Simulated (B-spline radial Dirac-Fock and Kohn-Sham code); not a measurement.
X-ray form factors of uranium in several charge states

The computed values come from a B-spline atomic structure program: relativistic Hartree-Fock (Dirac-Fock) wave functions, averaged over the configuration.

Configurations: U⁶⁰⁺ [Ar] 3d10 4s2 4p2; U⁶²⁺ [Ar] 3d10 4s2; U⁶³⁺ [Ar] 3d10 4s1; U⁶⁴⁺ [Ar] 3d10; U⁶⁶⁺ [Ar] 3d8; U⁶⁸⁺ [Ar] 3d6. The first column is f₀ of U⁶⁰⁺, the others are differences from it.

```
s (Å⁻¹)    U⁶⁰⁺  Δ U⁶²⁺  Δ U⁶³⁺  Δ U⁶⁴⁺  Δ U⁶⁶⁺  Δ U⁶⁸⁺
      0  32.000  -2.000  -3.000  -4.000  -6.000  -8.000
    0.1  31.939  -1.985  -2.978  -3.971  -5.968  -7.964
    0.2  31.758  -1.940  -2.913  -3.886  -5.871  -7.858
    0.3  31.461  -1.867  -2.806  -3.747  -5.714  -7.684
    0.4  31.054  -1.769  -2.663  -3.559  -5.502  -7.447
    0.5  30.545  -1.649  -2.488  -3.329  -5.240  -7.156
    0.7  29.266  -1.360  -2.065  -2.773  -4.604  -6.442
    0.9  27.717  -1.040  -1.593  -2.150  -3.878  -5.617
    1.1  26.001  -0.725  -1.125  -1.529  -3.137  -4.761
    1.4  23.316  -0.329  -0.526  -0.729  -2.133  -3.561
```
